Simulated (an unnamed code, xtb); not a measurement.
One start relaxed at several levels (xtb for GFN2-xTB, else the unnamed code in def2-TZVP; correlated levels with the program's default frozen cores; the unnamed code runs restricted): Al2H2O2, drawn as [O]1[AlH][O][AlH]1.

```xyz
6

Al    -0.0353    -0.9681     0.9408
O      0.2212    -1.0471    -0.8742
Al     0.5639     0.7528    -0.9689
O      0.9667     0.5633     0.8110
H     -1.3935    -1.1873     1.7511
H     -0.3232     1.8864    -1.6597
```
Charge 0, spin multiplicity 1.

MP2 started from a stationary point reached with PBE0/def2-TZVP. Bonds are judged by distance (1.2 times the sum of covalent radii, 1.32 for bridging hydrogen, 1.5 where pieces are held stiffly; atoms across a flat four-ring of two O, N, S or halogen bridges, and doubly bridged s-block atoms, are not joined).

```csv
level,first stationary point,lowering from it (kcal/mol),final structure,point group,Al–O bonds (Å),Al–H bonds (Å),lowest mode (cm⁻¹),"rough cost (core-s, shared machine)"
GFN2-xTB,minimum,0.0,same bonds,D2h,1.755,1.484,189,-
PBE,minimum,0.0,same bonds,D2h,1.757,1.576,237,60
PBE0,minimum,0.0,same bonds,D2h,1.735,1.566,251,90
MP2,minimum,0.0,same bonds,D2h,1.750,1.560,254,100 (from a pre-relaxed start)
```

GFN2-xTB: Another start of this set ends 0.94 kcal/mol lower at this level ([OH][AlH][O][Al]; Cs).
